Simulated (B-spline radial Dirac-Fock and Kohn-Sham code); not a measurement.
Form factor and incoherent scattering function of Ds⁵⁺

System: the Ds⁵⁺ ion in the configuration [Rn] 5f14 6d5 (predicted ground configuration).

Input file task.json (cfg lists n, l and occupation; rrms is the nuclear radius in fm):

```json
{"items": [{
  "Z": 110,
  "q": 5,
  "cfg": [[1, 0, 2], [2, 0, 2], [2, 1, 6], [3, 0, 2], [3, 1, 6], [3, 2, 10], [4, 0, 2], [4, 1, 6], [4, 2, 10], [4, 3, 14], [5, 0, 2], [5, 1, 6], [5, 2, 10], [5, 3, 14], [6, 0, 2], [6, 1, 6], [6, 2, 5]],
  "A": 282,
  "rrms": 6.0522,
  "do": ["scatter"],
  "s": [0.0, 0.05, 0.1, 0.15, 0.2, 0.25, 0.3, 0.35, 0.4, 0.45, 0.5, 0.6, 0.7, 0.8, 0.9, 1.0, 1.1, 1.2, 1.4, 1.6, 1.8, 2.0, 2.5, 3.0, 3.5, 4.0, 5.0, 6.0],
  "pz": [0, 0.1, 0.2, 0.3, 0.4, 0.5, 0.6, 0.8, 1.0, 1.2, 1.4, 1.6, 1.8, 2.0, 2.5, 3.0, 4.0, 5.0, 7.0, 10.0, 15.0, 20.0, 30.0, 40.0, 60.0, 100.0],
  "hv_scatter": [1000, 17479.3, 20000, 30000, 100000, 200000, 500000, 1000000]
}]}
```

Run with: `python xray_run.py task.json out`

Model: relativistic Hartree-Fock (Dirac-Fock) wave functions, averaged over the configuration. Program: a radial B-spline solver. f₀ is the Fourier transform of the spherical electron density, S the Waller-Hartree incoherent function, and s = sin θ/λ.

| s (Å⁻¹) | f₀ | S |
| --- | --- | --- |
| 0 | 105.000 | 0.000 |
| 0.05 | 104.184 | 0.806 |
| 0.1 | 101.854 | 2.958 |
| 0.15 | 98.322 | 5.856 |
| 0.2 | 93.995 | 8.950 |
| 0.25 | 89.278 | 11.947 |
| 0.3 | 84.492 | 14.774 |
| 0.35 | 79.855 | 17.455 |
| 0.4 | 75.487 | 20.021 |
| 0.45 | 71.439 | 22.487 |
| 0.5 | 67.719 | 24.855 |
| 0.6 | 61.189 | 29.273 |
| 0.7 | 55.700 | 33.279 |
| 0.8 | 51.057 | 36.955 |
| 0.9 | 47.105 | 40.372 |
| 1 | 43.720 | 43.557 |
| 1.1 | 40.798 | 46.525 |
| 1.2 | 38.247 | 49.303 |
| 1.4 | 33.945 | 54.385 |
| 1.6 | 30.326 | 58.831 |
| 1.8 | 27.127 | 62.568 |
| 2 | 24.258 | 65.655 |
| 2.5 | 18.616 | 71.651 |
| 3 | 15.161 | 76.557 |
| 3.5 | 13.152 | 80.798 |
| 4 | 11.728 | 84.310 |
| 5 | 9.218 | 89.311 |
| 6 | 7.165 | 92.616 |

f₀ starts at the number of electrons, 105, and has fallen to half at s ≈ 0.77 Å⁻¹. The sum of ⟨r²⟩ over the electrons is 44.82 bohr².

Values without a named source are computed, but for edge energies of neutral atoms, which are taken from tables.
